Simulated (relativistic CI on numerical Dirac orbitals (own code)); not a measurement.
Rg¹¹⁺: what numerical and physical settings do to a radial Dirac CI calculation

Reference input:

```
atom Rg  Z=111  charge=11  electrons=100
nucleus A=282  rms_radius_fm=6.0522
hamiltonian dirac-coulomb  breit=on  qed=on  c_scale=1
orbitals kli  potential=per-configuration
slater_scale 1
correlation none
mixing on
grid step=0.0125 r_max=21.6
scf mixing=0.4 start=green max_iterations=150 tolerance=2e-08 node_fill=0.05
configurations
  [Rn] 5f14
end
```

Computed lowest total energy -46009.58873 Ha, 12 SCF steps. Runs with settings changed; * marks those that are bad on purpose (the QED terms keep the true α when c is scaled):

```tsv
Changed	Outcome	Lowest level	ΔE (Ha)	First excitation (cm⁻¹)	SCF steps	Message
Breit term off, speed of light × 0.8	converged	6p⁶ ¹S0	-8590		16	
SCF mixing 0.05, node fill of the KLI weights 0.5	converged	6p⁶ ¹S0	0.00477		16	
start potential thomas-fermi	converged	6p⁶ ¹S0	6.75e-09		11	
Slater scale 1.2, grid step 0.006	converged	6p⁶ ¹S0	-0.000353		12	
iteration limit 4 *	not converged				4	SCF of 1s2 2s2 2p6 3s2 3p6 3d10 4s2 4p6 4d10 4f14 5s2 5p6 5d10 5f14 6s2 6p6 did not converge
node fill of the KLI weights 50 *	converged	6p⁶ ¹S0	1.75		13
```
